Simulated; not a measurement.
The pair A = NH3 (SMILES N) (first 4 atoms), B = CH2O (SMILES C=O); geometry from B3LYP-D3(BJ)/def2-TZVP.
(charge 0, multiplicity 1):
```xyz
8

N     -0.057     0.164     0.151
H     -0.800    -0.012    -0.515
H      0.815     0.168    -0.366
H     -0.028    -0.623     0.793
C     -0.350     0.125     3.366
O     -0.192    -1.023     3.043
H     -0.479     0.410     4.428
H     -0.371     0.935     2.616
```

Frozen-core correlation. MP2 and its Hartree–Fock in aug-cc-pVQZ are density fitted.

Run with Gaussian orbitals.

The counterpoise-corrected interaction energy is E(AB) − E(A in the pair's basis) − E(B in the pair's basis). Total energies (hartree):

```
level                          AB  A in the pair's basis  B in the pair's basis
-------------------  ------------  ---------------------  ---------------------
HF/aug-cc-pVTZ       -170.1375997            -56.2202097           -113.9139943
MP2/aug-cc-pVTZ      -170.7829995            -56.4607428           -114.3165480
HF/aug-cc-pVQZ       -170.1485420            -56.2238281           -113.9213082
MP2/aug-cc-pVQZ      -170.8322116            -56.4777388           -114.3485455
MP2/aug-cc-pVDZ      -170.6294022            -56.4054315           -114.2188622
CCSD(T)/aug-cc-pVDZ  -170.6762447            -56.4259416           -114.2451968
```

Work out the counterpoise-corrected interaction energy at the basis-set limit: extrapolate the MP2 correlation part as X⁻³, take Hartree–Fock from the larger set, and add the CCSD(T) − MP2 difference of aug-cc-pVDZ.


1. Differences (1 hartree = 627.509 kcal/mol): HF/aug-cc-pVTZ -2.131; MP2/aug-cc-pVTZ -3.582; HF/aug-cc-pVQZ -2.137; MP2/aug-cc-pVQZ -3.719; MP2/aug-cc-pVDZ -3.206; CCSD(T)/aug-cc-pVDZ -3.204.
2. Correlation parts, MP2 less HF: -1.451 in aug-cc-pVTZ (X = 3), -1.582 in aug-cc-pVQZ (X = 4).
3. Limit (4³·(-1.582) − 3³·(-1.451))/(4³ − 3³) = -1.678; with HF/aug-cc-pVQZ it gives -3.815.
4. CCSD(T) less MP2 in aug-cc-pVDZ: 0.001.
Result: -3.81 kcal/mol, against -3.58 at MP2/aug-cc-pVTZ. It is an estimate of this method's limit, not of the exact value.
